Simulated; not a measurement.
A geometry relaxed with PBE0-D4/def2-TZVP, charge 0, multiplicity 1:

```xyz
4

B     -0.1921     0.0079     0.0740
Br     1.6671    -0.0682    -0.2638
H     -0.6631     1.0635     0.3503
H     -0.8120    -1.0032    -0.0042
```

Problem. Write the SMILES and the bond lengths and angles.

Solution. `BBr`
Bond lengths (Å): B1–Br2 1.891, B1–H3 1.189, B1–H4 1.189. Angles (°): Br2–B1–H3 117.8, Br2–B1–H4 117.8, H3–B1–H4 124.3.
